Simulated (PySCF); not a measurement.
B(H)(Me)2(SH2) (C₂H₉BS), SMILES CBC.S (of its parts, which are bonded in the computed structure), neutral, multiplicity 1.

Geometry optimised at PBE-D3(BJ)/def2-SVP. The structure was generated by enumeration; whether it is a known compound was not checked.

Calculation: PySCF 2.14.0 with TDDFT-PBE/def2-SVPD.

Vertical excitations. 

| state | energy (eV) | λ (nm) | f | main pairs |
|---|---|---|---|---|
| S1 | 5.36 | 232 | 0.001 | HOMO→LUMO 76 %, HOMO→LUMO+1 24 % |
| S2 | 5.52 | 225 | 0.019 | HOMO→LUMO+1 65 %, HOMO→LUMO 18 %, HOMO−1→LUMO 16 % |
| S3 | 5.63 | 220 | 0.017 | HOMO−1→LUMO 71 %, HOMO−1→LUMO+1 14 % |
| S4 | 5.66 | 219 | 0.009 | HOMO−1→LUMO+1 86 % |
| S5 | 6.04 | 205 | 0.006 | HOMO−2→LUMO 98 % |
| S6 | 6.14 | 202 | 0.037 | HOMO−2→LUMO+1 97 % |
| S7 | 6.54 | 190 | 0.002 | HOMO→LUMO+2 99 % |
| S8 | 6.79 | 183 | 0.002 | HOMO−1→LUMO+2 99 % |
| S9 | 7.20 | 172 | 0.028 | HOMO→LUMO+3 98 % |
| S10 | 7.27 | 171 | 0.023 | HOMO−3→LUMO 73 %, HOMO−2→LUMO+2 12 % |
| T1 | 5.23 | 237 | 0 | HOMO→LUMO 84 %, HOMO→LUMO+1 16 % |
| T2 | 5.34 | 232 | 0 | HOMO→LUMO+1 84 %, HOMO→LUMO 16 % |
| T3 | 5.48 | 226 | 0 | HOMO−1→LUMO 96 % |
| T4 | 5.60 | 222 | 0 | HOMO−1→LUMO+1 96 % |
Triplets are in the Tamm–Dancoff approximation, which puts them higher than full response would, so one can lie above its singlet here.
